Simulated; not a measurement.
Molecule: CH3AlF, net charge 1, singlet state. SMILES: [CH3][Al+][F]
Geometry from a B3LYP-D3(BJ)/def2-TZVP optimisation:
```
C
H 1 1.0918
H 1 1.0918 2 110.24
H 1 1.0918 2 110.24 3 -121.93
Al 1 1.9125 2 108.69 4 -119.03
F 5 1.6058 2 155.43 1 180.00
```
Charge +1, spin multiplicity 1.

Quantity: vertical electron affinity (to the doublet state of charge +0; a negative value means that the extra electron is unbound and the number depends on the basis; each state is the SCF solution reached for its spin; the molecule has degenerate orbitals, so one determinant may break the symmetry), in eV. Valence correlation only, unless marked. UHF or UKS for open shells. No spin-orbit coupling. Non-relativistic. 

| level | program | vertical electron affinity (eV) |
|---|---|---|
| SVWN5/def2-TZVPD | unnamed code | 6.32 |
| PBE/def2-TZVPD | unnamed code | 6.20 |
| BHLYP/def2-TZVPD | unnamed code | … |
| wB97X/def2-TZVPD | unnamed code | 5.93 |
| B2PLYP/def2-TZVPD | unnamed code | 6.03 |

Problem. Fill in the missing entries.

Solution. 
- BHLYP/def2-TZVPD, vertical electron affinity (eV): 6.04
